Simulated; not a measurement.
`[SiH3][CH2][AlH][Br]` + `[NH2][Zn][OH]` → `[NH2][Zn][O][SiH3]` + `[CH3][AlH][Br]`  (ligand exchange at the Si–C bond)

Calculated with an electronic-structure code (gas phase, PBE0-D4/def2-TZVP geometries, no zero-point term in ΔE). CCSD(T)/CBS adds triple-zeta CCSD(T) − MP2 to the extrapolated MP2 energy (def2 sets, frozen cores). Functionals use def2-TZVPP. B3LYP here is the variant with VWN-RPA as its local correlation; programs differ in this. For Br outer-core shells are correlated without core-valence functions, which leaves a few kJ/mol of doubt a bond. Scalar relativity is left out up to krypton. Each species was taken in one conformer, which may not be the lowest.

```tsv
level	ΔE (eV)
B3LYP	-1.10
CCSD/def2-TZVPP	-1.08
MP2/def2-QZVPP	-1.03
CCSD/CBS(def2)	-1.06
```

(1) What does CCSD(T)/CBS give? (Best estimate.)

Largest T1 diagnostic among the species: 0.017.

Results:

(1) Computed: -1.02 eV. The listed levels differ from it by -0.08, -0.06, -0.01, -0.04 eV.

The D4 term adds +0.05 eV with B3LYP and +0.03 eV with PBE0; it sums over pairs of atoms, weighted by their polarisabilities, and B3LYP, whose exchange is more repulsive, gets the larger term. In def2-TZVPP, CCSD(T) changes the Hartree–Fock value by +0.29 eV (the triples alone add +0.04 eV) and MP2 changes it by +0.30 eV. From PBE to PBE0 (25 % exact exchange), in def2-TZVPP and without D4, ΔE moves by −0.08 eV.

CCSD(T)/CBS has its own doubt, a few kJ/mol and more with outer-core shells, so smaller differences from it don't rank the levels.

Wall-clock times of runs on species here (6 to 10 atoms): PBE0-D4/def2-TZVPP single point (4 runs), 2 to 3.6 s each on 2 to 4 threads; CCSD(T)/def2-TZVPP single point (2 runs), 3.7 s to 2.7 min each on 2 to 4 threads, plus one NVIDIA H100 GPU for one of the runs. They ran on AMD EPYC 7R13 or Arm Neoverse V1 (where recorded). Some hosts and some GPUs were shared with other jobs. The program was a development build.
